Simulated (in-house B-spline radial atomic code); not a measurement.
Whole-atom quantities along the 101-electron series, configuration [Rn] 5f14 7s1. Computed with a B-spline radial code for spherical atoms: non-relativistic Hartree-Fock, average of the configuration, point nuclei.

This level leaves out relativity, spin-orbit splitting included, which matters for heavy ions.

| ion | Z | E/Z² (Eh) | Σ<r²> (bohr²) | n(0)/Z³ (bohr⁻³) | Lamb diamagnetic shielding (ppm) | repulsion over attraction |
| --- | --- | --- | --- | --- | --- | --- |
| No+ | 102 | -3.1516 | 74.42 | 0.72416 | 13545 | 0.15746 |
| Lr2+ | 103 | -3.1631 | 64.062 | 0.72441 | 13718.4 | 0.15689 |
| Rf3+ | 104 | -3.1745 | 57.222 | 0.72465 | 13891.3 | 0.15627 |

Run times: 3 timed runs behind this needed 0.12 s of wall time each, on one thread (processor not recorded).
